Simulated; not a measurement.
Ideal-gas functions of C₂H₄FNSi, SMILES `C[SiH]1N=C1F` at 600 K and 1 bar, from a frequency run at PBE0-D4/def2-TZVP.

Molar mass 89.14 g/mol, point group C1 (symmetry number 1), electronic degeneracy 1, moments of inertia 47.205, 211.634, 225.88 u Å². Harmonic wavenumbers (cm⁻¹, unscaled): 110, 159, 229, 367, 435, 597, 624, 725, 749, 781, 796, 919, 1278, 1300, 1441, 1441, 1700, 2253, 3052, 3132, 3156.

Use S(trans) = R[1.5 ln M + 2.5 ln T − 1.1517]; rotational temperatures θ = 24.2544 K / I; S(rot) = R[ln(√π/σ · √(T³/θAθBθC)) + 1.5]; for each mode x = 1.438777 ν̃/T, S = R[x/(eˣ − 1) − ln(1 − e⁻ˣ)] and H = RT x/(eˣ − 1); 1 cm⁻¹ = 0.0119627 kJ/mol; R = 8.31446 J/(mol·K).

Problem. By hand: the entropy, in J/(mol·K).

Solution. Translation 179.4. Rotation: θ = 0.5138, 0.1146, 0.1074 K, giving 118.1. Vibration, mode by mode: 19.42, 16.38, 13.40, 9.64, 8.33, 6.01, 5.70, 4.69, 4.48, 4.22, 4.10, 3.25, 1.64, 1.58, 1.20, 1.20, 0.73, 0.24, 0.05, 0.04, 0.04, in all 106.3. Electronic 0.0. Sum 403.8 J/(mol·K).

Problem. By hand: H − E and G − E in kJ/mol, counted from the electronic energy.

Solution. Zero-point energy ½ × 25244 × 0.0119627 = 151.0; thermal vibration 34.0; translation, rotation and pV give 4 RT = 20.0. H − E = 205.0 kJ/mol, and G − E = 205.0 − 600 × 403.8/1000 = -37.3 kJ/mol.

Vibration gives 26 % of the entropy, 19.4 J/(mol·K) of it from the mode under 150 cm⁻¹: soft modes count most, and the harmonic formula is weakest for them. The sum counts one conformer and one mirror image; others add a mixing term.

Wall times of runs on this molecule (9 atoms): PBE0-D4/def2-TZVP relaxation, 40 s; PBE0-D4/def2-TZVP vibrational analysis, 3.3 min. They ran on 2 threads of Arm Neoverse V1. The hosts were shared, and the program was a development build.
